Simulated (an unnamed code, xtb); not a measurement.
# Isomers of CCl2FSi in order of energy

3 gas-phase structures of CCl2FSi, found in a search over its isomers (lower ones may exist). Each was relaxed with GFN2-xTB:

A. `F/[Si](Cl)=[C]/Cl`, a doublet
B. a doublet given by its coordinates
C. `F/[Si](Cl)=[C]\Cl`, a doublet

B (Å):

| atom | x (Å) | y (Å) | z (Å) |
| --- | --- | --- | --- |
| C | -0.3676 | 0.4929 | -0.6793 |
| Cl | -0.5372 | 2.1970 | -0.5261 |
| Cl | 0.0810 | -0.0012 | -2.2682 |
| F | -0.0605 | -1.9704 | 0.2229 |
| Si | 0.1924 | -0.4751 | 0.8236 |

Close contacts (Å): C1–Cl2 1.72, C1–Cl3 1.72, C1–Si5 1.87, F4–Si5 1.63.

Q: Which do you expect lowest at r2SCAN-D4/def2-SVP, and how would the others follow?

A: Calculated order at r2SCAN-D4/def2-SVP: B (0.0), C (7.1), A (7.3) kcal/mol. Less than 1 kcal/mol parts C and A, so the order within that pair means little.

Energies above the lowest of each column, in kcal/mol; the last columns are at B3LYP/6-31G* geometries:

```json
{"structure": "B", "GFN2-xTB": "8.9", "HF/STO-3G": "0.0", "r2SCAN-D4/def2-SVP": "0.0", "B3LYP/6-31G*": "0.0", "CCSD(T)/def2-SVP": "0.0"}
{"structure": "C", "GFN2-xTB": "1.9", "HF/STO-3G": "22.3", "r2SCAN-D4/def2-SVP": "7.1", "B3LYP/6-31G*": "3.1", "CCSD(T)/def2-SVP": "2.8"}
{"structure": "A", "GFN2-xTB": "0.0", "HF/STO-3G": "28.8", "r2SCAN-D4/def2-SVP": "7.3", "B3LYP/6-31G*": "3.1", "CCSD(T)/def2-SVP": "2.9"}
```

CCSD(T)/def2-SVP puts B lowest; GFN2-xTB picks A. Open shells are spin-unrestricted, some with notable spin contamination.

Programs: unnamed code, xtb 6.7.1 (Pople sets with spherical d functions).

Wall times with 5 atoms in the input: unnamed code (18 runs), 2 s to 4.1 min each. They ran on one thread of Intel Xeon at 2.5 GHz (Skylake/Cascade Lake). The times give a sense of scale. The hosts were shared, and the unnamed code was a development build.
